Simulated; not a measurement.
Results of a calculation; reference values are marked as such.
Th62+, configuration [Ar] 3d10 (the NIST ground configuration). Level of theory: scalar-relativistic Kohn-Sham, r2SCAN, spin-polarised, spherical densities, finite nucleus; meta-GGA in the generalised Kohn-Sham scheme; Fermi nuclear charge, rms radius 5.7848 fm (a radial shooting solver on a logarithmic mesh with Libxc functionals).

Normalised radial functions P(r) = r R(r), r in bohr:

r	2p	3p
0.0009499	0.0336	0.0182
0.001179	0.0476	0.0258
0.001463	0.0673	0.0365
0.001816	0.0950	0.0515
0.002254	0.1341	0.0726
0.002797	0.1888	0.1022
0.003472	0.2650	0.1433
0.004309	0.3704	0.1999
0.005348	0.5144	0.2771
0.006637	0.7084	0.3803
0.008237	0.9649	0.5156
0.01022	1.2954	0.6874
0.01269	1.7067	0.8963
0.01575	2.1957	1.1351
0.01954	2.7413	1.3824
0.02426	3.2955	1.5967
0.0301	3.7795	1.7116
0.03736	4.0877	1.6388
0.04637	4.1113	1.2869
0.05755	3.7802	0.6013
0.07142	3.1123	-0.3803
0.08864	2.2372	-1.4829
0.11	1.3630	-2.4047
0.1365	0.6776	-2.8297
0.1695	0.2621	-2.6113
0.2103	0.0745	-1.8971
0.261	0.0145	-1.0570
0.324	0.0017	-0.4312
0.4021	0.0001	-0.1209
0.499	0.0000	-0.0214

2p: eigenvalue -20925 eV, 0 radial nodes, <r> = 0.0547 bohr, 90 % of the charge inside 0.0894 bohr. 3p: eigenvalue -7784.4 eV, 1 radial node at r = 0.0661 bohr, <r> = 0.152 bohr, 90 % of the charge inside 0.227 bohr.

Run time: the run behind this took 0.1 s of wall time on one thread (processor not recorded).
